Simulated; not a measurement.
Reaction (substitution at a C–N bond): `CC(C)(C)[NH][Sn]([F])([F])[F]` + `CC(C)CO` → `CC(C)COC(C)(C)C` + `[NH2][Sn]([F])([F])[F]`

Program: an electronic-structure code. Geometries: PBE0-D4/def2-TZVP. ΔE: electronic, gas phase. CCSD(T)/CBS adds triple-zeta CCSD(T) − MP2 to the extrapolated MP2 energy (def2 sets, frozen cores). DFT in def2-TZVPP. Elements past krypton have def2 core potentials. For Sn outer-core shells are correlated without core-valence functions, which leaves a few kJ/mol of doubt a bond. One conformer a species, not always the lowest.

```csv
level,ΔE (kJ/mol)
ωB97X-V,3.0
CCSD/def2-TZVPP,5.6
HF/CBS(def2),-6.0
MP2/CBS(def2),14.5
```

(1) What does CCSD(T)/CBS give? (Estimate.)

Largest T1 diagnostic among the species: 0.014.

Results:

(1) Computed: +11.1 kJ/mol. The listed levels differ from it by -8.1, -5.5, -17.1, 3.4 kJ/mol.

The D4 term adds +5.2 kJ/mol with B3LYP and +2.1 kJ/mol with PBE0; it sums over pairs of atoms, weighted by their polarisabilities, and B3LYP, whose exchange is more repulsive, gets the larger term. In def2-TZVPP, CCSD(T) changes the Hartree–Fock value by +13.4 kJ/mol (the triples alone add +1.6 kJ/mol) and MP2 changes it by +16.8 kJ/mol.

CCSD(T)/CBS has its own doubt, a few kJ/mol and more with outer-core shells, so smaller differences from it don't rank the levels.

B3LYP here is the variant with VWN-RPA as its local correlation; programs differ in this.

Wall-clock times of runs on species here (7 to 27 atoms): PBE0-D4/def2-TZVPP single point (4 runs), 2.1 to 8.5 s each on 4 threads, plus one NVIDIA H100 GPU for 2 of the runs; CCSD(T)/def2-TZVPP single point (4 runs), 57 s to 6.7 min each on 4 threads, plus one NVIDIA H100 GPU for 2 of the runs. They ran on various AMD EPYC, Arm Neoverse and Intel Xeon processors. The hosts and some GPUs were shared with other jobs. The program was a development build.
